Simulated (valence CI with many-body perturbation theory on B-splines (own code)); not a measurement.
The numbers below are computed, except where a source is named.
# A CI+MBPT run for Es XXXV

The program does CI of the valence electrons with many-body perturbation theory for a frozen closed Dirac-Fock core.

Command, and the settings that its task file holds:

```sh
python run_cv.py task.json out
```

```
atom Es  Z=99  mass_number=252  rms_radius_fm=5.8505
core [Kr] 4d10 4f14
valence 5s2 6p3
avg = 1
basis = S
breit = 1
cap = 10000
capref = 1200
cscale = 1
de = 0.0
dress = 0
eps = 2e-08
extrap = 1
h = 0.27
hh = 1
l2 = 3
lcore = 6
maxit = 60
n2 = 5
natural = 1
nlev = 20
nno = [3, 3, 3, 2, 1]
nroot = 26
nsp = [3, 3, 2, 1, 0]
pt2 = 1
qed = 1
rpa = 1
s1 = 1
s2 = 1
s3 = 1
screen = 1
tol = 2e-05
whole = 1
```

Question: What became of the run, and why?

Answer: It gave no result: the start configuration must fill the lowest shells above the core. The program said: "6p is not the lowest shell of its kind above the core".

Cost: the run behind this lasted 0.6 s of wall time on one thread of Arm Neoverse V1. The host was shared, so the time is rough.
